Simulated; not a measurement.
**Molecular dynamics of BF3H3N**

Input file:

```yaml
crystal:
  periodic: [false, false, false]
  atoms:
    - { symbol: B, position_ang: [0.036005, -0.397568, -0.003541] }
    - { symbol: F, position_ang: [-0.271383, 0.251591, 1.558504] }
    - { symbol: F, position_ang: [1.175348, 0.143379, -0.400823] }
    - { symbol: F, position_ang: [-1.059535, -0.172739, -0.709136] }
    - { symbol: "N", position_ang: [0.128295, -1.741294, 0.703933] }
    - { symbol: H, position_ang: [-0.58931, -2.406628, 0.477062] }
    - { symbol: H, position_ang: [1.032803, -2.178245, 0.700524] }
    - { symbol: H, position_ang: [-0.128624, -0.837996, 1.641477] }
basis:
  gaussian: { orbitals: def2-SVP }
hamiltonian:
  xc: hf
md:
  timestep: 0.5
  n_steps: 200
  ensemble: nve
  temperature: 100.0
  initial_velocities: maxwell_boltzmann
  seed: 11163
```

Launched with:

```bash
$ dft run input.yaml --threads 1 --pin off --max-ram 2048MiB --backend cpu --events-out ev --progress --plain --runs-dir out
```

It starts at the highest image of a converged band. Of that band: Neighbouring images differ by up to 1.9 eV, so the band resolves the path poorly. A vibrational analysis at the climbing image gives one clearly imaginary mode, 1512i cm⁻¹: a first-order saddle point.

Output, in part (one step line in 3, the closing report, with atoms numbered from 0):

```
md step     0: t =     0.00 fs  T =   100.0 K  F+E_penalty+E_count = -10314.28736329 eV  E_kin = 0.077556 eV  conserved = -10314.20980729 eV  (34 SCF iters)
md step     3: t =     1.50 fs  T =    85.4 K  F+E_penalty+E_count = -10314.27589306 eV  E_kin = 0.066240 eV  conserved = -10314.20965348 eV  (37 SCF iters)
md step     6: t =     3.00 fs  T =    62.8 K  F+E_penalty+E_count = -10314.25824752 eV  E_kin = 0.048733 eV  conserved = -10314.20951456 eV  (38 SCF iters)
md step     9: t =     4.50 fs  T =    57.1 K  F+E_penalty+E_count = -10314.25371408 eV  E_kin = 0.044283 eV  conserved = -10314.20943071 eV  (39 SCF iters)
md step    12: t =     6.00 fs  T =    87.3 K  F+E_penalty+E_count = -10314.27688754 eV  E_kin = 0.067669 eV  conserved = -10314.20921868 eV  (38 SCF iters)
md step    15: t =     7.50 fs  T =   189.9 K  F+E_penalty+E_count = -10314.35637198 eV  E_kin = 0.147317 eV  conserved = -10314.20905507 eV  (37 SCF iters)
md step    18: t =     9.00 fs  T =   395.6 K  F+E_penalty+E_count = -10314.51631363 eV  E_kin = 0.306800 eV  conserved = -10314.20951374 eV  (36 SCF iters)
md step    21: t =    10.50 fs  T =   632.4 K  F+E_penalty+E_count = -10314.70218094 eV  E_kin = 0.490497 eV  conserved = -10314.21168357 eV  (36 SCF iters)
md step    24: t =    12.00 fs  T =   771.2 K  F+E_penalty+E_count = -10314.80620603 eV  E_kin = 0.598148 eV  conserved = -10314.20805794 eV  (37 SCF iters)
md step    27: t =    13.50 fs  T =  1217.6 K  F+E_penalty+E_count = -10315.15749637 eV  E_kin = 0.944327 eV  conserved = -10314.21316969 eV  (36 SCF iters)
md step    30: t =    15.00 fs  T =  1429.3 K  F+E_penalty+E_count = -10315.32080205 eV  E_kin = 1.108477 eV  conserved = -10314.21232456 eV  (36 SCF iters)
md step    33: t =    16.50 fs  T =  1411.9 K  F+E_penalty+E_count = -10315.30363917 eV  E_kin = 1.095040 eV  conserved = -10314.20859886 eV  (36 SCF iters)
md step    36: t =    18.00 fs  T =  1746.7 K  F+E_penalty+E_count = -10315.56441172 eV  E_kin = 1.354656 eV  conserved = -10314.20975539 eV  (36 SCF iters)
md step    39: t =    19.50 fs  T =  2233.9 K  F+E_penalty+E_count = -10315.94796657 eV  E_kin = 1.732515 eV  conserved = -10314.21545114 eV  (36 SCF iters)
md step    42: t =    21.00 fs  T =  2112.2 K  F+E_penalty+E_count = -10315.85007315 eV  E_kin = 1.638162 eV  conserved = -10314.21191089 eV  (36 SCF iters)
md step    45: t =    22.50 fs  T =  1907.6 K  F+E_penalty+E_count = -10315.69216957 eV  E_kin = 1.479443 eV  conserved = -10314.21272628 eV  (36 SCF iters)
md step    48: t =    24.00 fs  T =  1612.8 K  F+E_penalty+E_count = -10315.46469288 eV  E_kin = 1.250811 eV  conserved = -10314.21388204 eV  (36 SCF iters)
md step    51: t =    25.50 fs  T =  1045.5 K  F+E_penalty+E_count = -10315.01808080 eV  E_kin = 0.810836 eV  conserved = -10314.20724450 eV  (36 SCF iters)
md step    54: t =    27.00 fs  T =  1154.4 K  F+E_penalty+E_count = -10315.10335554 eV  E_kin = 0.895296 eV  conserved = -10314.20805939 eV  (36 SCF iters)
md step    57: t =    28.50 fs  T =  1800.7 K  F+E_penalty+E_count = -10315.61208433 eV  E_kin = 1.396529 eV  conserved = -10314.21555560 eV  (35 SCF iters)
md step    60: t =    30.00 fs  T =  1947.4 K  F+E_penalty+E_count = -10315.72258984 eV  E_kin = 1.510288 eV  conserved = -10314.21230219 eV  (36 SCF iters)
md step    63: t =    31.50 fs  T =  1979.9 K  F+E_penalty+E_count = -10315.74950614 eV  E_kin = 1.535537 eV  conserved = -10314.21396878 eV  (36 SCF iters)
md step    66: t =    33.00 fs  T =  1755.5 K  F+E_penalty+E_count = -10315.57549217 eV  E_kin = 1.361500 eV  conserved = -10314.21399184 eV  (36 SCF iters)
md step    69: t =    34.50 fs  T =  1129.0 K  F+E_penalty+E_count = -10315.08374774 eV  E_kin = 0.875602 eV  conserved = -10314.20814590 eV  (36 SCF iters)
md step    72: t =    36.00 fs  T =   963.8 K  F+E_penalty+E_count = -10314.95568485 eV  E_kin = 0.747488 eV  conserved = -10314.20819638 eV  (37 SCF iters)
md step    75: t =    37.50 fs  T =  1253.8 K  F+E_penalty+E_count = -10315.18575019 eV  E_kin = 0.972407 eV  conserved = -10314.21334331 eV  (35 SCF iters)
md step    78: t =    39.00 fs  T =  1401.3 K  F+E_penalty+E_count = -10315.29516662 eV  E_kin = 1.086765 eV  conserved = -10314.20840193 eV  (36 SCF iters)
md step    81: t =    40.50 fs  T =  1936.2 K  F+E_penalty+E_count = -10315.71579010 eV  E_kin = 1.501638 eV  conserved = -10314.21415195 eV  (36 SCF iters)
md step    84: t =    42.00 fs  T =  2208.2 K  F+E_penalty+E_count = -10315.92773611 eV  E_kin = 1.712598 eV  conserved = -10314.21513837 eV  (36 SCF iters)
md step    87: t =    43.50 fs  T =  1830.6 K  F+E_penalty+E_count = -10315.63075381 eV  E_kin = 1.419729 eV  conserved = -10314.21102521 eV  (36 SCF iters)
md step    90: t =    45.00 fs  T =  1429.6 K  F+E_penalty+E_count = -10315.31900657 eV  E_kin = 1.108768 eV  conserved = -10314.21023822 eV  (36 SCF iters)
md step    93: t =    46.50 fs  T =  1136.0 K  F+E_penalty+E_count = -10315.09436967 eV  E_kin = 0.881025 eV  conserved = -10314.21334506 eV  (36 SCF iters)
md step    96: t =    48.00 fs  T =   695.4 K  F+E_penalty+E_count = -10314.74658103 eV  E_kin = 0.539345 eV  conserved = -10314.20723580 eV  (38 SCF iters)
md step    99: t =    49.50 fs  T =   881.1 K  F+E_penalty+E_count = -10314.89487551 eV  E_kin = 0.683324 eV  conserved = -10314.21155158 eV  (36 SCF iters)
md step   102: t =    51.00 fs  T =  1245.0 K  F+E_penalty+E_count = -10315.17897648 eV  E_kin = 0.965568 eV  conserved = -10314.21340881 eV  (36 SCF iters)
md step   105: t =    52.50 fs  T =  1281.4 K  F+E_penalty+E_count = -10315.20457479 eV  E_kin = 0.993802 eV  conserved = -10314.21077286 eV  (36 SCF iters)
md step   108: t =    54.00 fs  T =  1356.1 K  F+E_penalty+E_count = -10315.26217849 eV  E_kin = 1.051700 eV  conserved = -10314.21047806 eV  (36 SCF iters)
md step   111: t =    55.50 fs  T =  1472.6 K  F+E_penalty+E_count = -10315.35654740 eV  E_kin = 1.142076 eV  conserved = -10314.21447159 eV  (36 SCF iters)
md step   114: t =    57.00 fs  T =  1191.9 K  F+E_penalty+E_count = -10315.13422539 eV  E_kin = 0.924401 eV  conserved = -10314.20982442 eV  (36 SCF iters)
md step   117: t =    58.50 fs  T =  1117.2 K  F+E_penalty+E_count = -10315.07823179 eV  E_kin = 0.866425 eV  conserved = -10314.21180688 eV  (36 SCF iters)
md step   120: t =    60.00 fs  T =  1107.8 K  F+E_penalty+E_count = -10315.07222446 eV  E_kin = 0.859149 eV  conserved = -10314.21307586 eV  (36 SCF iters)
md step   123: t =    61.50 fs  T =   842.4 K  F+E_penalty+E_count = -10314.86335413 eV  E_kin = 0.653329 eV  conserved = -10314.21002495 eV  (37 SCF iters)
md step   126: t =    63.00 fs  T =   776.8 K  F+E_penalty+E_count = -10314.81151412 eV  E_kin = 0.602456 eV  conserved = -10314.20905789 eV  (36 SCF iters)
md step   129: t =    64.50 fs  T =  1028.4 K  F+E_penalty+E_count = -10315.01065901 eV  E_kin = 0.797603 eV  conserved = -10314.21305565 eV  (36 SCF iters)
md step   132: t =    66.00 fs  T =  1157.8 K  F+E_penalty+E_count = -10315.10857912 eV  E_kin = 0.897947 eV  conserved = -10314.21063178 eV  (36 SCF iters)
md step   135: t =    67.50 fs  T =  1364.7 K  F+E_penalty+E_count = -10315.27238138 eV  E_kin = 1.058397 eV  conserved = -10314.21398476 eV  (36 SCF iters)
md step   138: t =    69.00 fs  T =  1317.2 K  F+E_penalty+E_count = -10315.23646968 eV  E_kin = 1.021571 eV  conserved = -10314.21489840 eV  (36 SCF iters)
md step   141: t =    70.50 fs  T =   811.8 K  F+E_penalty+E_count = -10314.84075024 eV  E_kin = 0.629602 eV  conserved = -10314.21114831 eV  (36 SCF iters)
md step   144: t =    72.00 fs  T =   450.6 K  F+E_penalty+E_count = -10314.55714494 eV  E_kin = 0.349472 eV  conserved = -10314.20767328 eV  (37 SCF iters)
md step   147: t =    73.50 fs  T =   715.4 K  F+E_penalty+E_count = -10314.76721142 eV  E_kin = 0.554799 eV  conserved = -10314.21241252 eV  (36 SCF iters)
md step   150: t =    75.00 fs  T =  1010.9 K  F+E_penalty+E_count = -10314.99642040 eV  E_kin = 0.784028 eV  conserved = -10314.21239269 eV  (58 SCF iters)
md step   153: t =    76.50 fs  T =  1247.1 K  F+E_penalty+E_count = -10315.17908941 eV  E_kin = 0.967177 eV  conserved = -10314.21191225 eV  (36 SCF iters)
md step   156: t =    78.00 fs  T =  1467.6 K  F+E_penalty+E_count = -10315.35241590 eV  E_kin = 1.138191 eV  conserved = -10314.21422493 eV  (36 SCF iters)
md step   159: t =    79.50 fs  T =  1281.8 K  F+E_penalty+E_count = -10315.20687365 eV  E_kin = 0.994133 eV  conserved = -10314.21274052 eV  (36 SCF iters)
md step   162: t =    81.00 fs  T =   884.8 K  F+E_penalty+E_count = -10314.89579086 eV  E_kin = 0.686245 eV  conserved = -10314.20954573 eV  (36 SCF iters)
md step   165: t =    82.50 fs  T =   729.4 K  F+E_penalty+E_count = -10314.77741738 eV  E_kin = 0.565729 eV  conserved = -10314.21168799 eV  (38 SCF iters)
md step   168: t =    84.00 fs  T =   628.7 K  F+E_penalty+E_count = -10314.69889944 eV  E_kin = 0.487571 eV  conserved = -10314.21132890 eV  (38 SCF iters)
md step   171: t =    85.50 fs  T =   633.0 K  F+E_penalty+E_count = -10314.70056940 eV  E_kin = 0.490902 eV  conserved = -10314.20966759 eV  (36 SCF iters)
md step   174: t =    87.00 fs  T =  1043.2 K  F+E_penalty+E_count = -10315.02148966 eV  E_kin = 0.809043 eV  conserved = -10314.21244671 eV  (36 SCF iters)
md step   177: t =    88.50 fs  T =  1400.7 K  F+E_penalty+E_count = -10315.30067722 eV  E_kin = 1.086322 eV  conserved = -10314.21435569 eV  (36 SCF iters)
md step   180: t =    90.00 fs  T =  1351.6 K  F+E_penalty+E_count = -10315.25900091 eV  E_kin = 1.048227 eV  conserved = -10314.21077424 eV  (36 SCF iters)
md step   183: t =    91.50 fs  T =  1340.5 K  F+E_penalty+E_count = -10315.25213625 eV  E_kin = 1.039656 eV  conserved = -10314.21248059 eV  (36 SCF iters)
md step   186: t =    93.00 fs  T =  1190.7 K  F+E_penalty+E_count = -10315.13795498 eV  E_kin = 0.923423 eV  conserved = -10314.21453203 eV  (36 SCF iters)
md step   189: t =    94.50 fs  T =   703.0 K  F+E_penalty+E_count = -10314.75474568 eV  E_kin = 0.545213 eV  conserved = -10314.20953316 eV  (35 SCF iters)
md step   192: t =    96.00 fs  T =   672.8 K  F+E_penalty+E_count = -10314.73189162 eV  E_kin = 0.521768 eV  conserved = -10314.21012337 eV  (36 SCF iters)
md step   195: t =    97.50 fs  T =  1030.1 K  F+E_penalty+E_count = -10315.01279269 eV  E_kin = 0.798883 eV  conserved = -10314.21390983 eV  (36 SCF iters)
md step   198: t =    99.00 fs  T =  1154.2 K  F+E_penalty+E_count = -10315.10613682 eV  E_kin = 0.895115 eV  conserved = -10314.21102155 eV  (36 SCF iters)
md step   200: t =   100.00 fs  T =  1274.8 K  F+E_penalty+E_count = -10315.20047159 eV  E_kin = 0.988696 eV  conserved = -10314.21177538 eV  (59 SCF iters)
Total energy: -10315.20047159 eV, -379.0766254368 hartree
Atom 0 at    -0.102044     0.028274     0.308517 Å, force     2.762258     0.125170    -2.984265 eV/Å
Atom 1 at    -0.302376     0.755873     1.333108 Å, force    -0.495906     0.078583     1.813208 eV/Å
Atom 2 at     1.106248     0.054945    -0.276626 Å, force     0.137981     0.020131     1.118933 eV/Å
Atom 3 at    -1.001463    -0.224911    -0.572691 Å, force    -2.227931    -0.546892    -0.251917 eV/Å
Atom 4 at     0.244775    -2.359542     0.539643 Å, force    -0.305220    -1.506871    -3.945349 eV/Å
Atom 5 at    -0.598697    -2.862580     0.061968 Å, force     2.250416     1.407978     1.754876 eV/Å
Atom 6 at     0.992512    -2.437346    -0.256658 Å, force    -1.978562     0.408927     2.546380 eV/Å
Atom 7 at     0.574923    -2.953114     1.285846 Å, force    -0.143036     0.012975    -0.051867 eV/Å
Dipole moment:     0.024263    -0.776226     0.099060 e Å
```

The run went to its last step. The conserved energy stayed within 0.91 meV per atom of its start (net change -0.25 meV per atom), so the integration is sound. The kinetic energy rose, since the run started high on the potential surface and went downhill. It ends in pieces (BF3 + H3N), so much of that is their flight and rotation, not heat. A run of 0.1 ps of so small a system gives no equilibrium averages. The orbitals stay closed-shell, which can raise the energy where a bond breaks towards radicals; this wasn't checked here.

Between its relaxed ends the band would form F2–H8 and break B1–F2, N5–H8. These pairs go: F2–H8 1.10 → 3.81 Å, B1–F2 1.72 → 1.27 Å, N5–H8 1.33 → 1.01 Å. In the last frame they stand as before the step (other bonds may differ from the relaxed reactants and products). Also parted: B1–N5 1.52 → 2.42 Å. It ends as BF3 + H3N. Pairs count as bonded within 1.25 times the sum of covalent radii (0.12 Å more for H–H).

Last frame:

```xyz
8
Properties=species:S:1:pos:R:3
B -0.102 0.028 0.308
F -0.302 0.756 1.333
F 1.106 0.055 -0.277
F -1.002 -0.225 -0.573
N 0.245 -2.360 0.540
H -0.599 -2.863 0.062
H 0.993 -2.437 -0.257
H 0.575 -2.953 1.286
```

Time of the run: 100 s on 1 thread of AMD EPYC 9R45 96-Core Processor (Zen 5), on a shared host, peak memory 0.17 GiB.
